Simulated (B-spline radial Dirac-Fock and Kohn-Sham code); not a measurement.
Binding energies of Po⁶⁸⁺

System: Po⁶⁸⁺ in the configuration [Ne] 3s2 3p4; nuclear rms radius 5.5628 fm (A = 209).

The computed values come from a radial B-spline solver: Dirac-Fock energy differences between relaxed states, corrected for Breit and QED terms. No correlation. Energies are counted from the vacuum level. Not every subshell is listed.

All terms are in eV, carry their sign (relaxation lowers the binding energy) and add up to the binding energy; ⟨r⟩ is the mean radius of the orbital in the initial state.

```
  subshell  −ε (Koopmans)  relaxation    Breit      QED  binding energy  ⟨r⟩ (bohr)
    K (1s)        99562.2      -34.87  -349.35  -186.26         98991.7       0.016
   L1 (2s)        22657.8       -7.11   -41.42   -29.91         22579.4       0.064
L2 (2p1/2)        22021.6       -9.70   -66.76    -1.43         21943.7       0.052
   M1 (3s)         9009.4       -0.82   -10.05    -8.14          8990.4       0.157
 M2,3 (3p)         8331.2       -0.88   -11.33    -1.10          8317.9       0.160
```

For the deepest level, K (1s), the Breit terms make up -0.353 % of the binding energy, QED -0.188 % and orbital relaxation -0.035 %.

Going to the tabulated ground configuration of the next ion removes an electron from M2,3 (3p), computed at 8317.9 eV. NIST lists 8100 ± 50 eV as the ionisation energy of this species (theoretical), -217.92 eV from the computed value. Where a p, d or f shell is open in either ion the computed value averages over both j values and all terms, while the table refers to the lowest levels; that difference holds spin-orbit splitting (largest in heavy or highly charged ions), term energies where several electrons share open shells, and correlation, and it can reach 10 % or more.
